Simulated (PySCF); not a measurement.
**Deuteron quadrupole couplings in `CC[P@](C)(=O)CCOC`**

Species: C₆H₁₅O₂P.
Geometry (GFN2-xTB, Å), atoms numbered from 1 in this order:
```
atom  x, y, z in Å
C1    -3.2391    0.2647    0.9035
C2    -2.2562    0.7803   -0.1351
P3    -0.5562    0.1618    0.2439
C4    -0.6416   -1.6523    0.0068
O5    -0.0808    0.5765    1.5698
C6     0.4474    0.8583   -1.1506
C7     1.8879    0.8286   -0.6839
O8     2.1927   -0.5155   -0.3977
C9     3.3643   -0.6701    0.3624
H10   -4.2048    0.7573    0.8058
H11   -2.8456    0.4606    1.8992
H12   -3.3888   -0.8079    0.7990
H13   -2.5531    0.4947   -1.1444
H14   -2.2004    1.8708   -0.0847
H15   -1.1607   -1.9128   -0.9102
H16    0.3731   -2.0381   -0.0160
H17   -1.1620   -2.0688    0.8669
H18    0.1281    1.8833   -1.3459
H19    0.3209    0.2591   -2.0503
H20    1.9776    1.4338    0.2295
H21    2.5811    1.2287   -1.4420
H22    3.2610   -0.1872    1.3404
H23    4.2329   -0.2462   -0.1568
H24    3.5105   -1.7400    0.4980
```

Level: PBE0/pcSseg-1 (PySCF, non-relativistic); Q(2H) = 0.00286 b; rigid geometry, the same for H and D, with no vibrational averaging.

Question: Rank these positions by the coupling χzz of a deuteron there, largest first.
A. H22 (methyl hydrogen)
B. H15 (methyl hydrogen)
C. H21 (methylene hydrogen)
D. H17 (methyl hydrogen)
E. H11 (methyl hydrogen)
F. H20 (methylene hydrogen)

Answer: B (217 kHz), D (212 kHz), E (206 kHz), A (195 kHz), C (189 kHz), F (185 kHz).

Question: Tabulate Vzz, the asymmetry η and χzz = 234.96 MHz × Q × Vzz for every hydrogen position.

Answer: 
```tsv
atom	bonded to	bond length (Å)	Vzz (au)	η	χzz (kHz)
H10	C1	1.088	0.3148	0.02	212
H11	C1	1.088	0.3062	0.02	206
H12	C1	1.088	0.3141	0.03	211
H13	C2	1.090	0.3115	0.01	209
H14	C2	1.093	0.3039	0.03	204
H15	C4	1.085	0.3223	0.01	217
H16	C4	1.086	0.3148	0.02	212
H17	C4	1.088	0.3157	0.01	212
H18	C6	1.091	0.3084	0.02	207
H19	C6	1.088	0.3133	0.01	211
H20	C7	1.099	0.2757	0.09	185
H21	C7	1.102	0.2817	0.07	189
H22	C9	1.096	0.2895	0.07	195
H23	C9	1.097	0.2904	0.08	195
H24	C9	1.088	0.3070	0.07	206
```

Question: How does χzz go with the bond length over the 15 C–H bonds?

Answer: A straight-line fit has a slope of -17.3 kHz for each 0.01 Å, with a correlation coefficient of -0.95, over lengths from 1.085 to 1.102 Å. The longer bonds have the smaller couplings here.

Question: Give the 2H NMR doublet splittings at H19 for a magnetic field along the z, y and x axes of the gradient: 3χ/2, 3χ(1 + η)/4, 3χ(1 − η)/4.

Answer: With |χ| = 210.5 kHz and η = 0.014: 316, 160 and 156 kHz, to first order and without motion.

The structure is a single GFN2-xTB conformer in the gas phase; no vibrational or solvent corrections. GFN2-xTB bond lengths can be off by several hundredths of an ångström, more for odd bonds, and the gradients follow them. A larger basis could move these couplings by a tenth or more.

Time and hardware: the PBE0/pcSseg-1 NMR shielding run behind this (24 atoms in its input) needed 51 s of wall time on one thread of Arm Neoverse V1, with a peak memory of 1.2 GiB. The host was shared with other jobs.
